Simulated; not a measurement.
Total energies of `BC(=C)[AsH2]`.

```xyz
10

B     0.6384   -0.3452   -1.1829
C     0.1051    0.0561    0.2044
C     0.9806    0.2997    1.1901
As   -1.8010    0.2435    0.6425
H     1.8253   -0.4328   -1.3335
H    -0.0889   -0.5690   -2.1053
H     2.0502    0.2126    1.0122
H     0.6803    0.5901    2.1953
H    -2.1636    1.0154   -0.6206
H    -2.2264   -1.0705   -0.0022
```

Charge 0, multiplicity 1. Correlated methods include outer-core shells of As, which these sets cover unevenly. Scalar relativity is left out up to krypton. All single points use the PBE0-D4/def2-TZVP geometry. Basis def2-TZVPP.

RPA on PBE orbitals: Hartree–Fock energy of these orbitals -2338.04741 Eh, correlation -1.16523 Eh (frozen core).

| functional | energy without D4 (Eh) | D4 term (kJ/mol) |
| --- | --- | --- |
| LDA (SPW92) | -2336.17890 | – |
| PBE | -2340.02581 | -20.7 |
| revPBE | -2340.31315 | -63.2 |
| r2SCAN | -2340.44311 | -4.9 |
| PBE0 | -2340.11122 | -17.4 |
| B3LYP | -2340.57954 | -33.6 |
| r2SCANh | -2340.43383 | -5.3 |
| r2SCAN0 | -2340.42109 | -5.8 |
| HSE06 (plane-wave form) | -2340.10595 | -16.3 |
| CAM-B3LYP | -2340.57872 | -17.7 |
| LC-ωPBE | -2340.13868 | – |
| ωB97X-V | -2340.28797 | – |
| B2PLYP | -2340.04859 | – |
| PBE-QIDH | -2339.77268 | – |

(1) Give the same for BLYP, B97M-V, BHLYP, ωB97M-V. (An estimate is asked.)

B3LYP takes the VWN-RPA correlation (the form of Gaussian; ORCA's B3LYP/G). HSE06 is the plane-wave form, built on full-range PBE exchange. The double hybrids freeze the cores in their second-order part.

## Answers

(1) Computed: 
```tsv
functional	energy without D4 (Eh)	D4 term (kJ/mol)
BLYP	-2340.51370	-45.9
B97M-V	-2340.12546	–
BHLYP	-2340.44516	-25.9
ωB97M-V	-2340.33508	–
```

LC-ωPBE has ω = 0.4 bohr⁻¹.

Wall times of runs on this molecule (10 atoms): LC-wPBE/def2-TZVPP single point, 1.4 s; PBE0-D4/def2-TZVPP single point, 1.4 s; B97M-V/def2-TZVPP single point, 3.8 s; wB97M-V/def2-TZVPP single point, 5 s; PBE0-D4/def2-TZVP relaxation, 10 s; PBE0-D4/def2-TZVP vibrational analysis, 69 s. They ran on 4 threads (processor not recorded). The program was a development build.
